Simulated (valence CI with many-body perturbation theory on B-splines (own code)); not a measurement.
## Valence orbitals of Db31+

Calculated by configuration interaction combined with many-body perturbation theory (CI+MBPT): six valence electrons over a frozen Dirac-Fock core [Xe] 4f14, a basis of 7 s, 7 p, 8 d, 6 f, 4 g, 1 h functions for each j, with the one-electron correlation potential Σ1 (screened to all orders), the two-electron term Σ2, the three-electron term Σ3, Breit, model QED; selected single and double excitations, second order for the rest, scaled by the run's own slope (own B-spline code, finite nucleus).

The last digits are not significant, and no measured levels were compared; by estimate large intervals hold to a few tenths of a per cent, small ones and those within an open d or f shell to about a per cent. Not all symmetries were solved, so the list stops early. Among the levels kept, up to 480 cm⁻¹ of a level comes from second order outside the variational space, and about a tenth of that is noise between levels of different J, which matters for small intervals. Only levels of the ground parity were solved; by the run's estimate the other parity begins above the list, which can be wrong where configurations are misplaced.

These are the spectroscopic orbitals of the CI (the correlating ones are not listed), shaped by the core and the other valence electrons. h is the expectation value of the core's Dirac-Fock operator, without the valence repulsion; Σ1 is computed up to l = 3 at one energy for each symmetry, that of its lowest orbital but kept below the first core excitation, so for empty shells it is not the orbital's own correlation shift; Breit and QED include the response of the core.

```csv
Orbital,h (hartree),Σ1 (cm⁻¹),Breit (cm⁻¹),QED (cm⁻¹),⟨r⟩ (bohr)
6s1/2,-34.428,-15076,5523,4321,0.8633
7s1/2,-22.74,-5952,2952,2318,1.312
8s1/2,-16.184,-3126,1727,1381,1.855
6p1/2,-32.679,-14561,8228,659,0.8888
7p1/2,-21.777,-6082,4519,367,1.348
8p1/2,-15.595,-3262,2645,223,1.904
6p3/2,-30.005,-9974,3432,747,0.9762
7p3/2,-20.324,-4584,1983,435,1.450
8p3/2,-14.711,-2566,1445,269,2.022
5d3/2,-44.3,-20550,7026,-827,0.5907
6d3/2,-27.309,-9326,3140,-270,1.016
7d3/2,-18.787,-4660,1746,-144,1.523
5d5/2,-43.261,-18653,4126,-363,0.6079
6d5/2,-26.816,-9208,1958,-82.6,1.037
7d5/2,-18.509,-4643,1136,-41.1,1.547
5f5/2,-36.391,-35555,1430,-737,0.6445
6f5/2,-23.551,-10190,816,-294,1.113
5f7/2,-36.122,-30489,144,-552,0.6516
6f7/2,-23.412,-9635,212,-212,1.121
5g7/2,-29.62,,-472,-366,0.6915
5g9/2,-29.585,,-964,-322,0.6936
```

Among the shells of the start configuration 5d6, Σ1 is largest in size for 5d3/2, where it is 0.21 % of h.

Lowest root of each symmetry, sizes in configuration state functions:

| J | Parity | Roots | Reference | Variational | Second order | Change by selected CI (cm⁻¹) | Change by second order (cm⁻¹) |
| --- | --- | --- | --- | --- | --- | --- | --- |
| 0 | even | 5 | 9 | 25156 | 852211 | -37001 | -43 |
| 1 | even | 4 | 15 | 34033 | 2217722 | -31023 | -96 |
| 2 | even | 8 | 25 | 33454 | 3914084 | -31633 | -334 |
| 3 | even | 6 | 23 | 31877 | 4292714 | -29109 | -337 |
| 4 | even | 7 | 19 | 32471 | 5262016 | -29330 | -454 |
| 5 | even | 2 | 10 | 30150 | 3222694 | -29962 | -311 |

The run behind this took 38 min of wall time on one thread of Intel Xeon at 2.3 GHz. The host was shared, so the time is rough.
